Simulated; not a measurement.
Reactions of C$_{2}$H$_{7}$NSn, SMILES `N=C[CH2][SnH3]`.

Gas-phase electronic energies from the program, PBE0-D4/def2-TZVP geometries. CBS: MP2 limit from def2 TZ/QZ plus the TZ coupled-cluster correction, frozen cores. This one scheme is used for every species. DFT in def2-TZVPP. def2 core potentials past Kr. For Sn outer-core shells are correlated without core-valence functions, which leaves a few kJ/mol of doubt a bond. One conformer a species, not always the lowest. Close contacts that the SMILES don't draw, and that count in the energies: Sn···O 2.65 Å in `CC(=O)[O][SnH3]`.

```
                                                           reaction  PBE-D4 (kJ/mol)  CCSD(T)/CBS(def2) (kJ/mol)
                    `N=C[CH2][SnH3]` + H–F → `F[CH2][SnH3]` + `C=N`               99                         108
                `N=C[CH2][SnH3]` + `NCS` → `N=CNCS` + `[CH3][SnH3]`              -57                         -45
         `N=C[CH2][SnH3]` + `C[SiH2]O` → `C[SiH](O)[SnH3]` + `CC=N`              -41                         -29
      `N=C[CH2][SnH3]` + `FCC1=CC1` → `[SnH3][CH2]C1=CC1` + `N=CCF`               -2                          -2
        `N=C[CH2][SnH3]` + acetic acid → `CC(=O)[O][SnH3]` + `CC=N`              -53                         -59
                   `N=C[CH2][SnH3]` + CH₃OH → `C[O][SnH3]` + `CC=N`              -22                         -25
`N=C[CH2][SnH3]` + `[SiH3]C1=CO1` → `[SnH3][C]1=CO1` + `N=CC[SiH3]`               15                          13
                    `N=C[CH2][SnH3]` + H₂S → `N=CS` + `[CH3][SnH3]`               -5                           6
                        `N=C[CH2][SnH3]` + H₂O → `N=CCO` + `[SnH4]`               56                          73
                 `N=C[CH2][SnH3]` + CH₃NH₂ → `C[NH][SnH3]` + `CC=N`                4                           1
```

Largest T1 diagnostic: 0.026, for `[SnH3][C]1=CO1`, so its coupled-cluster energy is less sure.

Wall times of runs on species here (2 to 13 atoms): PBE0-D4/def2-TZVPP single point (27 runs), 0.15 to 3.7 s each on 2 to 4 threads, plus one NVIDIA H100 GPU for one of the runs; PBE0-D4/def2-TZVP vibrational analysis (22 runs), 0.8 s to 2.5 min each on 2 to 4 threads. They ran on various AMD EPYC, Arm Neoverse and Intel Xeon processors (where recorded). Some hosts and some GPUs were shared, and the program was a development build.
